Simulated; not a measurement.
# Reading a saddle point

A first-order saddle point of CH9NSSi, singlet, PBE0-D4/def2-TZVP, with one imaginary mode of 194i cm⁻¹:

Si1  (-0.956, 0.110, 1.078)
N2  (-0.255, 0.370, -0.609)
C3  (0.201, -0.848, -1.292)
H4  (-1.355, 1.387, 1.692)
H5  (-0.170, -0.876, 1.836)
H6  (-2.226, -0.587, 0.677)
H7  (0.625, 0.982, -0.243)
S8  (1.618, 1.544, 1.218)
H9  (-0.878, 0.915, -1.199)
H10  (-0.610, -1.570, -1.391)
H11  (1.004, -1.287, -0.699)
H12  (0.592, -0.601, -2.279)
H13  (2.412, 0.460, 1.211)
(Å)

Program: an electronic-structure code. Basis: def2-TZVPP and def2-QZVPP. Cores are frozen in the correlated methods. Extrapolation: Hartree–Fock as exp(−7.88 √X), correlation as X^−2.97.

(1) Which contacts change along the imaginary mode, and what lies on either side? (A judgement: the text doesn't fix the answer.)

(2) Which side is lower, and how far does the saddle lie above each? (Judge from chemistry; the value comes from the calculation.)

No T1 diagnostic of these runs exceeds 0.011.

Results:

(1) Computed: The step is CH₇NSi ([CH3][NH][SiH3]) + H₂S → SiH₄S ([SiH3][SH]) + CH₅N ([CH3][NH2]), with the molecules in contact on both sides. Shortening one way: Si1–S8, N2–H7; lengthening the same way: Si1–N2, H7–S8.
```csv
pair,one side (Å),saddle (Å),other side (Å)
Si1–S8,4.28,2.95,2.14
N2–H7,2.16,1.13,1.01
Si1–N2,1.73,1.85,2.69
H7–S8,1.36,1.85,3.00
```

(2) The calculation gives: The side with Si1–S8, N2–H7 short is lower by 4.57 kcal/mol; the saddle lies 21.92 kcal/mol above it and 17.35 kcal/mol above the other (CCSD(T) at an estimated basis limit (MP2 extrapolated from triple and quadruple zeta, plus CCSD(T) − MP2 in triple zeta); electronic energies).

Labels in which every atom is bracketed show which atoms are joined, not bond orders.

For scale, one of the runs: CCSD(T)/def2-TZVPP, 272 basis functions, launched by `dft run in.yaml --threads 8 --pin off --events-out ev --progress --plain --max-ram 19148MiB`. Hardware: 8 CPU threads of an Intel Xeon 6975P-C, shared host. Wall time 22 s; peak host memory 7.5 GiB.
